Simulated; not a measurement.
Geometry (Å), basis def2-SVPD:
```xyz
3

Ba     0.00000     0.00000     0.00000
F      0.00000     0.00000     2.29218
F      0.00000     0.00000    -2.29218
```

Output of a run of the program:

```
Functional definition: HF
integrals: 0.09 GiB planned
666 factors; integrals over basis functions are off by at most 9.4e-4 eV
mean field: 0.17 GiB planned
mean field evaluation 1: about -6086.2987 eV, gradient 2.0e1 eV
mean field evaluation 2: about -6086.3051 eV, gradient 2.0e1 eV
mean field evaluation 4: about -6088.3284 eV, gradient 2.1e0 eV
mean field evaluation 8: about -6088.3925 eV, gradient 1.7e-2 eV
mean field evaluation 16: about -6088.3925 eV, gradient 6.9e-5 eV
mean field evaluation 32: about -6089.2538 eV, gradient 2.5e-6 eV
mean field evaluation 64: about -6089.2537 eV, gradient 1.5e-1 eV
mean field evaluation 96: about -6088.3525 eV, gradient 2.9e0 eV
mean field evaluation 128: about -6088.6143 eV, gradient 1.5e0 eV
mean field evaluation 160: about -6086.5796 eV, gradient 6.1e0 eV
mean field evaluation 192: about -6087.5930 eV, gradient 3.2e-2 eV
mean field evaluation 224: about -6085.4469 eV, gradient 2.2e1 eV
mean field evaluation 256: about -6087.8013 eV, gradient 6.0e-1 eV
mean field evaluation 288: about -6086.9953 eV, gradient 4.3e-4 eV
mean field evaluation 320: about -6087.7013 eV, gradient 1.2e-1 eV
mean field evaluation 352: about -6087.6246 eV, gradient 1.3e-2 eV
mean field evaluation 384: about -6087.8079 eV, gradient 2.0e-1 eV
mean field evaluation 416: about -6087.2212 eV, gradient 5.5e-2 eV
mean field evaluation 448: about -6087.3558 eV, gradient 1.2e-1 eV
mean field evaluation 480: about -6086.9211 eV, gradient 6.4e-3 eV
mean field evaluation 512: about -6087.2637 eV, gradient 5.0e-1 eV
mean field evaluation 544: about -6086.8545 eV, gradient 3.5e-4 eV
mean field evaluation 576: about -6086.1434 eV, gradient 3.6e-2 eV
mean field evaluation 608: about -6085.6823 eV, gradient 1.6e0 eV
mean field evaluation 640: about -6085.7281 eV, gradient 2.1e-3 eV
mean field evaluation 672: about -6085.8809 eV, gradient 3.5e-3 eV
mean field evaluation 704: about -6085.4193 eV, gradient 2.2e-2 eV
mean field evaluation 736: about -6087.2560 eV, gradient 1.7e-1 eV
mean field evaluation 768: about -6087.3549 eV, gradient 1.5e-1 eV
mean field evaluation 800: about -6086.9212 eV, gradient 1.5e-2 eV
mean field evaluation 832: about -6086.8545 eV, gradient 3.4e-4 eV
mean field -6089.25380542 eV, -223.7759499048 hartree, gradient 2.4e-6 eV, S^2 2.005901; 32 other end points of the search recorded, 0 dependent functions left out
determinant -6089.25380542 eV, -223.7759499048 hartree, with singles and doubles -6099.73658055 eV, -224.1611847851 hartree
determinant -6089.01877116 eV, -223.7673125551 hartree, with singles and doubles -6099.35166063 eV, -224.1470392390 hartree
determinant -6088.39254563 eV, -223.7442991910 hartree, with singles and doubles -6099.87599550 eV, -224.1663081902 hartree
determinant -6087.98602893 eV, -223.7293599782 hartree, with singles and doubles -6098.50117179 eV, -224.1157843507 hartree
determinant -6087.81422070 eV, -223.7230461420 hartree, with singles and doubles -6098.27938915 eV, -224.1076339890 hartree
determinant -6087.70324525 eV, -223.7189678695 hartree, with singles and doubles -6098.04333931 eV, -224.0989593176 hartree
determinant -6087.62457560 eV, -223.7160768132 hartree, with singles and doubles -6097.94319009 eV, -224.0952789015 hartree
determinant -6087.59301411 eV, -223.7149169499 hartree, with singles and doubles -6097.92088777 eV, -224.0944593065 hartree
determinant -6087.35553316 eV, -223.7061896859 hartree, with singles and doubles -6099.02941820 eV, -224.1351970482 hartree
determinant -6087.25667501 eV, -223.7025567157 hartree, with singles and doubles -6098.66444851 eV, -224.1217846596 hartree
determinant -6087.22113225 eV, -223.7012505435 hartree, with singles and doubles -6097.73719150 eV, -224.0877085930 hartree
determinant -6086.99532377 eV, -223.6929522350 hartree, with singles and doubles -6097.38763506 eV, -224.0748626308 hartree
determinant -6086.92115032 eV, -223.6902264110 hartree, with singles and doubles -6098.75230153 eV, -224.1250131984 hartree
determinant -6086.85451488 eV, -223.6877776038 hartree, with singles and doubles -6098.30330817 eV, -224.1085129967 hartree
determinant -6086.18224823 eV, -223.6630722598 hartree, with singles and doubles -6098.19633206 eV, -224.1045816973 hartree
determinant -6086.14338885 eV, -223.6616442040 hartree, with singles and doubles -6097.67736204 eV, -224.0855099007 hartree
determinant -6085.88962968 eV, -223.6523187264 hartree, with singles and doubles -6097.54230649 eV, -224.0805467010 hartree
determinant -6085.88093021 eV, -223.6519990271 hartree, with singles and doubles -6097.48187871 eV, -224.0783260210 hartree
determinant -6089.25380542 eV, -223.7759499048 hartree, with singles and doubles -6099.77612534 eV, -224.1626380295 hartree
determinant -6089.01877116 eV, -223.7673125551 hartree, with singles and doubles -6099.38513520 eV, -224.1482694069 hartree
determinant -6088.39254563 eV, -223.7442991910 hartree, with singles and doubles -6099.89765401 eV, -224.1671041257 hartree
determinant -6089.25380542 eV, -223.7759499048 hartree, with singles and doubles -6099.80630695 eV, -224.1637471833 hartree
determinant -6089.01877116 eV, -223.7673125551 hartree, with singles and doubles -6099.38569941 eV, -224.1482901413 hartree
determinant -6088.39254563 eV, -223.7442991910 hartree, with singles and doubles -6099.90833094 eV, -224.1674964958 hartree
6 core orbitals not correlated, not the lowest: weight in the atoms' cores, before any rotation towards them, 0.662 or more for the frozen orbitals, at most 0.337 for the correlated occupied ones
reference -6088.39254563 eV, -223.7442991910 hartree; 9, 7 occupied and 64, 66 virtual orbitals, 666 factors
densities: 0.53 GiB planned
second order -11.28255734 eV of doubles, -0.00000000 eV of singles
coupled cluster: 0.39 GiB planned
coupled cluster: 0.55 GiB planned
cycle   1  -10.58278936 eV  change    -1.7e0 eV  update   7.4e-2
cycle   2  -11.37205037 eV  change   -7.9e-1 eV  update   4.4e-2
cycle   3  -11.47824635 eV  change   -1.1e-1 eV  update   2.1e-2
cycle   4  -11.50942632 eV  change   -3.1e-2 eV  update   8.0e-3
cycle   5  -11.50510817 eV  change    4.3e-3 eV  update   4.2e-3
cycle   6  -11.51776343 eV  change   -1.3e-2 eV  update   2.3e-3
cycle   7  -11.51344468 eV  change    4.3e-3 eV  update   1.2e-3
cycle   8  -11.51627630 eV  change   -2.8e-3 eV  update   6.3e-4
cycle   9  -11.51581629 eV  change    4.6e-4 eV  update   3.2e-4
cycle  10  -11.51584079 eV  change   -2.4e-5 eV  update   1.6e-4
cycle  11  -11.51580148 eV  change    3.9e-5 eV  update   8.4e-5
cycle  12  -11.51579425 eV  change    7.2e-6 eV  update   4.4e-5
cycle  13  -11.51577794 eV  change    1.6e-5 eV  update   1.8e-5
cycle  14  -11.51579049 eV  change   -1.3e-5 eV  update   8.6e-6
cycle  15  -11.51578267 eV  change    7.8e-6 eV  update   3.9e-6
cycle  16  -11.51578515 eV  change   -2.5e-6 eV  update   1.7e-6
cycle  17  -11.51578672 eV  change   -1.6e-6 eV  update   8.4e-7
cycle  18  -11.51578631 eV  change    4.1e-7 eV  update   4.5e-7
cycle  19  -11.51578651 eV  change   -1.9e-7 eV  update   2.9e-7
perturbative correction -0.32065708 eV, -0.0117839302 hartree
WARN: these amplitudes may be one of several solutions (largest doubles amplitude 0.09, level shift 14.32 eV)
the calculation of the forces begins
densities: 0.70 GiB planned
Total energy: -6100.22898921 eV, -224.1792804696 hartree
Atom 0 at     0.000000     0.000000     0.000000 Å, force    -0.000000    -0.000000     0.000001 eV/Å
Atom 1 at     0.000000     0.000000     2.292182 Å, force     0.000000     0.000000     0.545992 eV/Å
Atom 2 at    -0.000000    -0.000000    -2.292182 Å, force    -0.000000     0.000000    -0.545993 eV/Å
Dipole moment:     0.000000     0.000000    -0.000000 e Å
```

Question: Write an input that produces this run.

Answer: Several could match; the one computed here: 
Input:
```yaml
crystal:
  periodic: [false, false, false]
  atoms:
    - {symbol: Ba, position_ang: [0.00000000, 0.00000000, 0.00000000]}
    - {symbol: F, position_ang: [0.00000000, 0.00000000, 2.29218159]}
    - {symbol: F, position_ang: [-0.00000000, -0.00000000, -2.29218159]}
basis:
  gaussian:
    orbitals: def2-SVPD
magnetization: {spin_polarized: true, initial_magnetization: 2}
correlation: {method: ccsd_t, electrons: outside_noble_gas}
output: {forces: true}
```

The program attaches cautions to this result: other roots. The run is for linear BaF2 in a triplet state, an excited state (the ground state is a closed-shell singlet). Its UHF reference (-6088.39 eV) is a saddle point in the orbitals, not the lowest mean-field solution found (-6089.25 eV); of the solutions tried, it gave the lowest coupled-cluster energy.
